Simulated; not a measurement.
Reactions of `C[SiH2][AlH][CH2]Cl`.

Calculated with an electronic-structure code (gas phase, PBE0-D4/def2-TZVP geometries, no zero-point term in ΔE). CCSD(T)/CBS is the MP2 limit (def2-TZVPP, def2-QZVPP) plus CCSD(T) − MP2 in def2-TZVPP, frozen cores. This one scheme is used for every species. DFT in def2-TZVPP. Elements past krypton have def2 core potentials. For Ga, Ge, Se, Te outer-core shells are correlated without core-valence functions, which leaves a few kJ/mol of doubt a bond. Scalar relativity is left out up to krypton. One conformer a species, not always the lowest. Close contacts that the SMILES don't draw, and that count in the energies: Cl···Al 2.46 Å in `C[SiH2][AlH][CH2]Cl`.

```csv
reaction,CCSD(T)/CBS(def2) (kJ/mol)
`C[SiH2][AlH][CH2]Cl` + `BC` → `C[BH][AlH][SiH2]C` + `CCl`,?
`C[SiH2][AlH][CH2]Cl` + `O[SiH3]` → `C[SiH2]O[SiH3]` + `[AlH2][CH2]Cl`,-90
`C[SiH2][AlH][CH2]Cl` + H–F → `C[SiH2]F` + `[AlH2][CH2]Cl`,-112
`C[SiH2][AlH][CH2]Cl` + `C=CS` → `C=CS[SiH2]C` + `[AlH2][CH2]Cl`,-38
`C[SiH2][AlH][CH2]Cl` + `[AlH2][AlH][SeH]` → `C[SiH2][AlH][AlH2]` + `Cl[CH2][AlH][SeH]`,19
`C[SiH2][AlH][CH2]Cl` + `CC[SeH]` → `CC[Se][SiH2]C` + `[AlH2][CH2]Cl`,?
`C[SiH2][AlH][CH2]Cl` + `[GaH3]` → `C[SiH2][GaH2]` + `[AlH2][CH2]Cl`,8
`C[SiH2][AlH][CH2]Cl` + `[CH3][GeH2][SeH]` → `Cl[CH2][AlH][SeH]` + `C[SiH2][GeH2][CH3]`,?
`C[SiH2][AlH][CH2]Cl` + `[SiH3][TeH]` → `C[SiH2][Te][SiH3]` + `[AlH2][CH2]Cl`,-49
```

Question: Fill in the missing values. (Best estimate.)

Answer: Computed: `C[SiH2][AlH][CH2]Cl` + `BC` → `C[BH][AlH][SiH2]C` + `CCl`: +44.2 kJ/mol; `C[SiH2][AlH][CH2]Cl` + `CC[SeH]` → `CC[Se][SiH2]C` + `[AlH2][CH2]Cl`: -42.8 kJ/mol; `C[SiH2][AlH][CH2]Cl` + `[CH3][GeH2][SeH]` → `Cl[CH2][AlH][SeH]` + `C[SiH2][GeH2][CH3]`: -66.8 kJ/mol.

Largest T1 diagnostic: 0.013, for `[GaH3]`.

Wall times of runs on species here (2 to 15 atoms): PBE0-D4/def2-TZVPP single point (22 runs), 0.15 to 8.5 s each on 2 to 4 threads, plus one NVIDIA H100 GPU for 2 of the runs; PBE0-D4/def2-TZVP vibrational analysis (18 runs), 1.2 s to 6.1 min each on 2 to 4 threads. They ran on various AMD EPYC, Arm Neoverse and Intel Xeon processors (where recorded). Some hosts and some GPUs were shared, so the times are rough. The program was a development build.
